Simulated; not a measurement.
Ideal-gas functions of `F/[C]=C(\F)C(F)F` radical at 298.15 K and 1 bar, from a frequency run at PBE0-D4/def2-TZVP.

Molar mass 113.03 g/mol, point group C1 (symmetry number 1), electronic degeneracy 2, moments of inertia 115.055, 278.945, 361.968 u Å². Harmonic wavenumbers (cm⁻¹, unscaled): 67, 158, 190, 255, 374, 440, 546, 582, 763, 915, 1110, 1161, 1234, 1270, 1376, 1425, 1821, 3074.

Use S(trans) = R[1.5 ln M + 2.5 ln T − 1.1517]; rotational temperatures θ = 24.2544 K / I; S(rot) = R[ln(√π/σ · √(T³/θAθBθC)) + 1.5]; for each mode x = 1.438777 ν̃/T, S = R[x/(eˣ − 1) − ln(1 − e⁻ˣ)] and H = RT x/(eˣ − 1); 1 cm⁻¹ = 0.0119627 kJ/mol; R = 8.31446 J/(mol·K).

**Question.** By hand: the entropy, in J/(mol·K).

**Answer.** Translation 167.8. Rotation: θ = 0.2108, 0.087, 0.067 K, giving 116.1. Vibration, mode by mode: 17.74, 10.77, 9.32, 7.10, 4.45, 3.46, 2.31, 2.02, 1.00, 0.55, 0.25, 0.20, 0.15, 0.13, 0.08, 0.07, 0.01, 0.00, in all 59.6. Electronic 5.8. Sum 349.3 J/(mol·K).

**Question.** By hand: H − E and G − E in kJ/mol, counted from the electronic energy.

**Answer.** Zero-point energy ½ × 16761 × 0.0119627 = 100.3; thermal vibration 9.7; translation, rotation and pV give 4 RT = 9.9. H − E = 119.9 kJ/mol, and G − E = 119.9 − 298.15 × 349.3/1000 = 15.8 kJ/mol.

Vibration gives 17 % of the entropy, 17.7 J/(mol·K) of it from the mode under 150 cm⁻¹: soft modes count most, and the harmonic formula is weakest for them. The sum counts one conformer and one mirror image; others add a mixing term.

Wall times of runs on this molecule (8 atoms): PBE0-D4/def2-TZVP relaxation, 27 s; PBE0-D4/def2-TZVP vibrational analysis, 4.9 min. They ran on one NVIDIA H100 GPU, with 3 threads (processor not recorded). Some GPUs were shared, so the times are rough. The program was a development build.
